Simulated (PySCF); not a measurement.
NICS in one family of compounds.

NICS = −σ at a ghost point: NICS(0) at the centroid of the ring atoms, NICS(1) 1 Å to either side along the normal of their mean plane, zz for the tensor component along that normal. Level: GIAO PBE0/pcSseg-1 (PySCF, non-relativistic, gas phase) on the GFN2-xTB geometries, one conformer each. Atom numbers follow the mapped SMILES.

Task: Order these rings by mean NICS(1)zz, lowest (most negative) first (ppm).
A. ring C5–C6–C7–P8–C9–N10 in `[F:1][C:2]([F:3])([F:4])[c:5]1[cH:6][cH:7][p:8][cH:9][n:10]1`
B. ring C3–C4–C5–P6–C7–N10 in `[CH3:1][S:2][c:3]1[cH:4][cH:5][p:6][c:7]([C:8]#[N:9])[n:10]1`
C. ring C5–C6–C7–P8–C9–N10 in `[CH3:1][Si:2]([CH3:3])([CH3:4])[c:5]1[cH:6][cH:7][p:8][cH:9][n:10]1`
D. ring C3–C4–C5–P6–C7–N8 in `[CH3:1][S:2][c:3]1[cH:4][cH:5][p:6][cH:7][n:8]1`
E. ring C3–N4–C5–C8–C9–P10 in `[CH3:1][O:2][c:3]1[n:4][c:5]([S:6][CH3:7])[cH:8][cH:9][p:10]1`

Result: A (-26.5), C (-25.2), D (-22.2), B (-20.6), E (-19.0).

```tsv
SMILES	ring	NICS(0)	NICS(1)	NICS(1)zz	HOMA	rms pucker (Å)	ring atoms with four or more neighbours
FC(F)(F)c1ccpcn1	6-membered ring with N and P; formal bonds all aromatic	-6.8	-10.9	-26.5	0.89	0.00	0
C[Si](C)(C)c1ccpcn1	6-membered ring with N and P; formal bonds all aromatic	-5.5	-10.4	-25.2	0.90	0.00	0
CSc1ccpcn1	6-membered ring with N and P; formal bonds all aromatic	-5.3	-9.4	-22.2	0.88	0.00	0
CSc1ccpc(C#N)n1	6-membered ring with N and P; formal bonds all aromatic	-5.5	-9.2	-20.6	0.83	0.00	0
COc1nc(SC)ccp1	6-membered ring with N and P; formal bonds all aromatic	-5.7	-8.6	-19.0	0.86	0.00	0
```

NICS(0) gives another order. The isotropic NICS(1) gives the same order. Over the 5 rings with a HOMA value its correlation coefficient with NICS(1)zz is -0.74. HOMA uses Krygowski's 1993 parameters. NICS(1) and NICS(1)zz are means over the two faces.

Cost: 5 timed runs behind this (PBE0/pcSseg-1 NMR shielding; inputs of 13 to 22 atoms) took 28 s to 2 min of wall time each (median 34 s), on one thread of Arm Neoverse V1 (where recorded). Some machines were shared, so the times are rough.
